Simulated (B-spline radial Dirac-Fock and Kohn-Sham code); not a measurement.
## Md³⁺: non-radiative channels of the 2p3/2 vacancy

System: Md³⁺, configuration [Rn] 5f10 7s2 (an excited configuration).

The run's input, task.json:

```json
{"items": [{
  "Z": 101,
  "q": 3,
  "cfg": [[1, 0, 2], [2, 0, 2], [2, 1, 6], [3, 0, 2], [3, 1, 6], [3, 2, 10], [4, 0, 2], [4, 1, 6], [4, 2, 10], [4, 3, 14], [5, 0, 2], [5, 1, 6], [5, 2, 10], [5, 3, 10], [6, 0, 2], [6, 1, 6], [7, 0, 2]],
  "A": 258,
  "rrms": 5.8921,
  "do": ["binding", "quiet", "decay"],
  "holes": ["K", "L1", "L2", "L3", "M1", "M2", "M3", "M4", "M5", "N1", "N2", "N3", "N4", "N5", "N6", "N7"]
}]}
```

Launch: `python xray_run.py task.json out`

Method: independent-particle radiative and Coulomb Auger rates from relativistic LDA hole-state orbitals, with Dirac-Fock energies. Computed with a radial B-spline solver. Kinetic energies are configuration averages from the vacuum level; the two-hole energies are estimated from single-hole states.

| transition | kinetic energy (eV) | width (meV) | share (%) |
| --- | --- | --- | --- |
| L3-M1M3 | 8199.0 | 164 | 3.2 |
| L3-M2M3 | 8621.7 | 282 | 5.5 |
| L3-M3M3 | 10074.4 | 293 | 5.7 |
| L3-M3M4 | 10737.6 | 337 | 6.6 |
| L3-M3M5 | 11018.5 | 404 | 7.9 |
| L3-M4M5 | 11669.3 | 876 | 17.1 |
| L3-M5M5 | 11947.0 | 535 | 10.5 |
| L3-M4N5 | 15312.0 | 148 | 2.9 |
| L3-M5N4 | 15513.0 | 179 | 3.5 |
| L3-M5N5 | 15586.5 | 209 | 4.1 |

The listed channels hold 67 % of the non-radiative rate. Summed by principal shells, of 5.11 eV in all: LMM 61.3 %, LMN 27.9 %, LMO 6.0 %, LNN 2.9 %, LNO 1.3 %, LMP 0.4 %.
